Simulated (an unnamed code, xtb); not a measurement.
## Ranking isomers of CH3F3SSn

4 gas-phase structures of CH3F3SSn, from a drawn sample of its isomers (lower ones may exist). Each was relaxed with GFN2-xTB; where two conformers were screened, the lower at r2SCAN-D4/def2-SVP is listed:

A. `F[CH2][Sn]([F])([F])[SH]`, a singlet
B. `FC[S][SnH]([F])[F]`, a singlet
C. `[CH3][Sn]([F])([F])[S]F`, a singlet
D. `C[S][Sn]([F])([F])[F]`, a singlet

Q: Which do you expect lowest at r2SCAN-D4/def2-SVP, and how would the others follow?

A: Calculated order at r2SCAN-D4/def2-SVP: D (0.0), B (19.8), A (20.9), C (35.1) kcal/mol.

Energies above the lowest of each column, in kcal/mol; the last columns are at PBE0-D4/def2-SVP geometries and were run for some of them only (a dash: not run or not comparable):

```
structure  GFN2-xTB  HF/STO-3G  r2SCAN-D4/def2-SVP  PBE0-D4/def2-SVP  CCSD(T)/def2-SVP + ΔMP2/def2-TZVPP
        D       0.0        0.0                 0.0               0.0                                 0.0
        B      19.9        1.7                19.8              23.7                                29.2
        A      19.6       13.8                20.9                 –                                   –
        C      26.0       14.2                35.1                 –                                   –
```

Every level run on D puts it lowest or level with the lowest. Some further structures that were screened fall inside this span and aren't listed. Flexible structures stand in one conformer each, not always the lowest. Frequencies (GFN2-xTB) were run for B, D alone. Atoms past krypton carry core potentials in the def2 sets, without spin–orbit terms. ΔMP2 is the change of the MP2 energy from the smaller to the larger basis.

Over these structures GFN2-xTB departs from r2SCAN-D4/def2-SVP by 3.3 kcal/mol on average once a common shift is removed. The r2SCAN-D4/def2-SVP energy: about 1.6 s on a shared host (unnamed code).

Hardware for the timed runs behind this: 2 threads of AMD EPYC 9B14 (Zen 4). The machines were shared, and the unnamed code was a development build.
